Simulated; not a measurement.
`BOC#N` + `[CH3][AlH][OH]` → `B[O][AlH][CH3]` + `N#CO` at 600 K and 1 bar (ligand exchange at a B–O bond).

Gas-phase electronic energies from the program, PBE0-D4/def2-TZVP geometries. CCSD(T)/CBS adds triple-zeta CCSD(T) − MP2 to the extrapolated MP2 energy (def2 sets, frozen cores). This one scheme is used for every species. Each species was taken in one conformer, which may not be the lowest.

```json
{"species": "`BOC#N`", "CCSD(T)/CBS energy (Eh)": "-193.90056", "H − E (kJ/mol)": "127.0", "S (J/(mol·K))": "326.4"}
{"species": "`[CH3][AlH][OH]`", "CCSD(T)/CBS energy (Eh)": "-358.31021", "H − E (kJ/mol)": "194.9", "S (J/(mol·K))": "376.4"}
{"species": "`B[O][AlH][CH3]`", "CCSD(T)/CBS energy (Eh)": "-383.73557", "H − E (kJ/mol)": "237.5", "S (J/(mol·K))": "438.0"}
{"species": "`N#CO`", "CCSD(T)/CBS energy (Eh)": "-168.48100", "H − E (kJ/mol)": "84.3", "S (J/(mol·K))": "277.2"}
```

H − E and S are ideal-gas, rigid-rotor, harmonic terms from PBE0-D4/def2-TZVP, for one conformer and one mirror image of each species. 1 Eh = 2625.50 kJ/mol, R = 8.31446 J/(mol·K).

**Question.** By hand: ΔE, ΔH, ΔS and ΔG.

**Answer.** ΔE = (-383.73557) + (-168.48100) − (-193.90056) − (-358.31021) = -0.00580 Eh = -15.2 kJ/mol. Δ(H − E) = 237.5 + 84.3 − 127.0 − 194.9 = -0.1, so ΔH = -15.3 kJ/mol. ΔS = 438.0 + 277.2 − 326.4 − 376.4 = 12.4 J/(mol·K). ΔG = -15.3 − 600 × (12.4)/1000 = -22.7 kJ/mol.

**Question.** By hand: the equilibrium constant, and the temperature at which ΔG would vanish if ΔH and ΔS stayed fixed.

**Answer.** log₁₀ K = −ΔG/(RT ln 10) = 2.0. ΔH and −TΔS have one sign here, so there is no such temperature.

TΔS isn't small against ΔH here. A doubt of 5 kJ/mol in ΔE shifts log₁₀ K by 0.4 here. Other conformers and mirror images would add mixing entropy, several J/(mol·K) or more a flexible species. Modes under 60 cm⁻¹, often nearly free rotors, make the harmonic entropy too high. These are equilibria of isolated gas molecules and say nothing of rates. Largest T1 diagnostic: 0.016 (customary marks: 0.02 for closed shells, 0.045 for open ones).

ΔS is within the doubt of such terms, so its sign, and with it that verdict, could turn.

Wall-clock times of runs on species here (4 to 10 atoms): PBE0-D4/def2-TZVP relaxation (4 runs), 15 s to 1.7 min each; PBE0-D4/def2-TZVP vibrational analysis (4 runs), 22 s to 2.2 min each. They ran on 2 threads of AMD EPYC 7R13 or Arm Neoverse V1 (where recorded). Some hosts were shared with other jobs. The program was a development build.
